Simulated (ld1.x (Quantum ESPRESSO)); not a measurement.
**Pseudopotential generation for thorium (Th): PAW, LDA (PZ), scalar-relativistic.**

| Item | Value |
| --- | --- |
| Element | Th |
| Generator | ld1.x (Quantum ESPRESSO) 7.5 |
| Type | PAW |
| Functional | LDA (PZ) |
| Relativity | scalar-relativistic |
| Frozen core | [Xe] 4f14 5d10 |
| Valence charge | 12 |
| Reference configuration | 5f0 6s2 6p6 6d2 7s1 7p1 |
| Partial waves | 6s (bound): rcut 2.55, rcutus 2.90 bohr; 7s (bound): rcut 2.55, rcutus 2.90 bohr; 6p (bound): rcut 2.45, rcutus 3.40 bohr; 7p (bound): rcut 2.45, rcutus 3.40 bohr; 6d (bound): rcut 2.10, rcutus 2.70 bohr; 6d channel at 0.35 Ry: rcut 2.10, rcutus 2.70 bohr; 5f (bound, empty): rcut 1.15, rcutus 1.25 bohr; 5f channel at 4.15 Ry: rcut 1.15, rcutus 1.25 bohr |
| Local potential | all-electron potential smoothed inside 2.65 bohr (lloc = -1) |
| Core correction | Bessel-smoothed model core, default radius (core density twice the valence density) |
| Augmentation charge | BESSEL, radius 0.90 bohr |

All-electron outer shells of the reference configuration (LDA (PZ), scalar-relativistic, ld1.x):

```tsv
shell	level (eV)	outermost node (bohr)	outermost maximum (bohr)
5p	-191.88	0.42	0.73
5d	-92.30	0.44	0.84
6s	-47.48	0.81	1.40
6p	-24.77	0.92	1.67
7s	-5.39	1.81	3.45
5f	-5.28	0.46	1.15
6d	-4.25	1.12	2.40
7p	-1.96	2.26	4.77
```

**Question.** Is the overlap operator S = 1 + Σ q|β⟩⟨β| positive definite (Bessel basis up to 400 Ry)?

**Answer.** No: its lowest eigenvalue is -0.197, in the p channel, so the generalised eigenproblem breaks down once the basis is large enough.

Test run stopped at test 1 of 9 (negative rho).

The ghost test of this file was not conclusive. Its overlap operator is not positive definite in a basis up to 400 Ry (lowest eigenvalue p -0.20), so the file is unfit for use: the generalised eigenproblem breaks down once the basis is large enough, and its test numbers describe a broken file.

Cost: the run behind this took 2.2 s (wall time) on one thread (processor not recorded).
